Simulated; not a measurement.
A geometry relaxed with PBE0-D3(BJ)/def2-TZVPD, charge -1, multiplicity 3:

```xyz
6

C     -0.6424     0.0163    -0.0316
Al     1.2044    -0.7139    -0.3752
F      2.4459     0.2503     0.3190
H     -0.7612     1.0191    -0.4572
H     -1.3874    -0.6379    -0.4964
H     -0.8592     0.0661     1.0414
```

Task: Write the SMILES and the bond lengths and angles.

Result: `[CH3][Al-][F]`
Bonds (Å): C1–Al2 2.015, C1–H4 1.096, C1–H5 1.095, C1–H6 1.096, Al2–F3 1.718. Bond angles (°): Al2–C1–H4 111.4, Al2–C1–H5 109.5, Al2–C1–H6 111.4, H4–C1–H5 107.9, H4–C1–H6 108.5, H5–C1–H6 107.9, C1–Al2–F3 112.9.
